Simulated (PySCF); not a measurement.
H2BFS2, singlet, at a GFN2-xTB geometry. Base run: DF-PBE/cc-pVDZ in PySCF.

Here is a job for PySCF.
```python
from pyscf import gto, scf, dft

mol = gto.Mole()
mol.atom = '''
    B    -0.33769502   -0.17264579   -0.01186706
    F    -1.51149159   -0.77274655   -0.05311588
    S    -0.22763847    1.44754338   -0.79788070
    H     1.05430138    1.69941210   -0.54902815
    S     0.99490062   -1.05528239    0.82484334
    H     1.96140358   -0.15763998    0.65500414
'''
mol.basis = 'cc-pvdz'
mol.verbose = 4
mol.max_memory = 1800
mol.build()

mf = dft.RKS(mol)
mf.xc = 'pbe'
mf = mf.density_fit(auxbasis='def2-universal-jkfit')
mf.kernel()
```

All variants below ran on the same shared machine, one core each. Differences are taken from the largest basis of the cc-pVXZ family in the series, which isn't the basis-set limit (cc-pVQZ: -6.602 eV). The cheapest run took about 7 core-seconds (a rough figure).

```
setting  basis functions  cost, times the cheapest (rough)
-------  ---------------  --------------------------------
cc-pVDZ               74                                 1
cc-pVTZ              156                                 3
cc-pVQZ              288                                 6
```

### Question
Which is the cheapest setting that keeps the HOMO energy within 0.05 eV of the reference?

### Answer
cc-pVTZ, at about 3 times the cheapest cost and 50 % of the reference's; it differs by 0.033 eV.
| setting | difference in HOMO energy (eV) |
|---|---|
| cc-pVDZ | 0.190 |
| cc-pVTZ | 0.033 |
| cc-pVQZ | reference |

Times come from a shared machine, hold the start-up and are rough.
